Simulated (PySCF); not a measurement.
C₂H₅NO, charge -1, doublet, geometry from GFN2-xTB (a state made from the parent by changing its charge; the spin is typed, not shown lowest); PBE0/6-31G*, IEF-PCM(water) (PySCF).

This input is right and runs as meant.

The PySCF input:
```python
from pyscf import gto, scf, dft, solvent

mol = gto.Mole()
mol.atom = '''
    C    -1.21053984   -0.56924554   -0.44064775
    C    -0.04675861    0.29740043    0.01525399
    N     1.18268405   -0.09853321   -0.71830913
    O     0.05864153    0.67246897    1.26156601
    H    -1.08023280   -1.64839847   -0.20228959
    H    -1.33743963   -0.49824284   -1.52610965
    H    -2.12786428   -0.23566633    0.04566767
    H     1.39731810   -1.09642152   -0.54800515
    H     1.94408871    0.41978047   -0.28126503
'''
mol.basis = '6-31g*'
mol.charge = -1
mol.spin = 1
mol.verbose = 4
mol.build()

mf = dft.UKS(mol)
mf.xc = 'pbe0'
mf = mf.PCM()
mf.with_solvent.method = 'IEF-PCM'
mf.with_solvent.eps = 78.3553
mf.kernel()
```

It converges to -208.99148 Eh.

Edit:
```diff
 mf.with_solvent.method = 'IEF-PCM'
-mf.with_solvent.eps = 78.3553
+mf.with_solvent.eps = 'water'
 mf.kernel()
```

### Question
Predict the outcome of the edited job.

### Answer
Eps was given the solvent's name. The program stops before any SCF cycle: `TypeError: unsupported operand type(s) for -: 'str' and 'float'`.

Edit:
```diff
 mf = mf.PCM()
-mf.with_solvent.method = 'IEF-PCM'
+mf.with_solvent.method = 'IEFPCM-SMD'
 mf.with_solvent.eps = 78.3553
```

### Question
Predict the outcome of the edited job.

### Answer
The model's name is misspelt. The program stops before any SCF cycle: `RuntimeError: Unknown implicit solvent model: IEFPCM-SMD`.
